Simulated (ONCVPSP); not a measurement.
## PBE ONCV dataset for Sb (Z = 51), scalar-relativistic all-electron reference.

* Element: antimony (Sb)
* Generator: ONCVPSP 4.0.1
* Type: optimised norm-conserving Vanderbilt (ONCV)
* Functional: PBE
* Relativity: scalar-relativistic
* Frozen core: [Ar] 3d10
* Valence charge: 23
* Reference configuration: 4s2 4p6 4d10 5s2 5p1 (charge +2)
* Partial waves: 4s+5s: rc 1.10 bohr, ncon 4, nbas 8, qcut 10.9 1/bohr, 3 projectors, debl 3 Ha; 4p+5p: rc 1.55 bohr, ncon 3, nbas 8, qcut 9.1 1/bohr, 2 projectors; 4d: rc 1.35 bohr, ncon 4, nbas 9, qcut 10.7 1/bohr, 3 projectors, debl 3.9 Ha; f scattering state at 0.18 Ha: rc 1.70 bohr, ncon 4, nbas 9, qcut 6.5 1/bohr, 2 projectors, debl 0.4 Ha
* Local potential: polynomial inside 0.90 bohr (lpopt 5, dvloc0 6 Ha)
* Core correction: none

All-electron outer shells of the reference configuration (PBE, scalar-relativistic, ld1.x):

| shell | level (eV) | outermost node (bohr) | outermost maximum (bohr) |
| --- | --- | --- | --- |
| 3p | -768.93 | 0.13 | 0.29 |
| 3d | -534.40 | – | 0.24 |
| 4s | -167.28 | 0.39 | 0.73 |
| 4p | -120.22 | 0.39 | 0.76 |
| 4d | -51.86 | 0.38 | 0.84 |
| 5s | -29.42 | 0.95 | 1.83 |
| 5p | -20.08 | 1.03 | 2.16 |

(1) Estimate the cutoffs (Ha) at which the residual kinetic energy of the hardest occupied pseudo-wave falls to 1 and 0.1 mHa per electron.

(2) Does the potential have ghost states?

(3) Tests: 4s2 4p6 4d10 5s2 5p3; 4s2 4p6 4d10 5s2 5p2; 4s2 4p6 4d10 5s2 5p0; 4s1 4p6 4d10 5s2 5p3. Which has the largest error in its energy relative to the reference configuration, and how large is it?

Results:

(1) 48 Ha and 54 Ha.

(2) No bound ghost flagged; GHOST(+) flags only above 600 eV.

(3) 4s1 4p6 4d10 5s2 5p3, with -65 meV (all-electron minus pseudo) on +133.17 eV.

The ONCVPSP run behind this took 6.8 s on one thread (processor not recorded).
